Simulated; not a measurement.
C₃H₉Li₃⁻, that is (LiMe)3 ring with one electron more. Total charge -1; doublet. Geometry PBE-D4/def2-SVP, that of the neutral singlet; atoms count from 1.

Cartesian coordinates in Å:
```
Li -1.4198 0.0778 -0.5601
C -1.4406 1.7431 0.6537
Li 0.4856 1.0554 0.9709
C 2.1874 -0.0908 0.8399
Li 0.9170 -1.1315 -0.4243
C -0.7486 -1.6485 -1.4982
H -2.5085 1.4290 0.7897
H -1.2242 2.2077 1.6505
H -1.5024 2.6224 -0.0352
H 2.7051 0.9040 0.8327
H 2.9212 -0.7237 0.2771
H 2.2979 -0.4507 1.8936
H -0.2317 -1.6458 -2.4916
H -0.6075 -2.6914 -1.1123
H -1.8308 -1.6571 -1.7863
```

The highest occupied level of the charge -1 doublet lies above zero (up to 1.06 eV). By energy differences it is unbound by 0.24 eV (vertical, to the charge 0 singlet, at PBE0-D4/def2-TZVPD) and held by the finite basis.

Q: Estimate the Mulliken populations from the PBE0/def2-TZVPD orbitals of the program.

A: 
```json
{"atom": "Li1", "charge (e)": "0.40", "spin (α − β)": "0.45"}
{"atom": "C2", "charge (e)": "-1.37", "spin (α − β)": "-0.28"}
{"atom": "Li3", "charge (e)": "0.40", "spin (α − β)": "0.51"}
{"atom": "C4", "charge (e)": "-1.38", "spin (α − β)": "-0.30"}
{"atom": "Li5", "charge (e)": "0.37", "spin (α − β)": "0.53"}
{"atom": "C6", "charge (e)": "-1.36", "spin (α − β)": "-0.32"}
{"atom": "H7", "charge (e)": "0.18", "spin (α − β)": "0.07"}
{"atom": "H8", "charge (e)": "0.15", "spin (α − β)": "0.05"}
{"atom": "H9", "charge (e)": "0.31", "spin (α − β)": "0.02"}
{"atom": "H10", "charge (e)": "0.22", "spin (α − β)": "0.04"}
{"atom": "H11", "charge (e)": "0.14", "spin (α − β)": "0.06"}
{"atom": "H12", "charge (e)": "0.29", "spin (α − β)": "0.04"}
{"atom": "H13", "charge (e)": "0.28", "spin (α − β)": "0.04"}
{"atom": "H14", "charge (e)": "0.25", "spin (α − β)": "0.03"}
{"atom": "H15", "charge (e)": "0.12", "spin (α − β)": "0.07"}
```
Mulliken values and Mayer orders depend strongly on the basis. With diffuse functions, as here, like atoms can get unlike values, and bond orders can come out too low or too high.

Q: Where does the spin sit?

A: Summed by element: Li 1.49, C -0.91, H 0.41, of 1 unpaired in all. Largest on single atoms: Li5 0.53, Li3 0.51, Li1 0.45.

Q: And the Mayer bond orders between bonded heavy atoms (over 0.3)?

A: Li1–Li3 0.49 (2.63 Å); Li1–Li5 0.51 (2.63 Å); Li3–Li5 0.57 (2.63 Å).
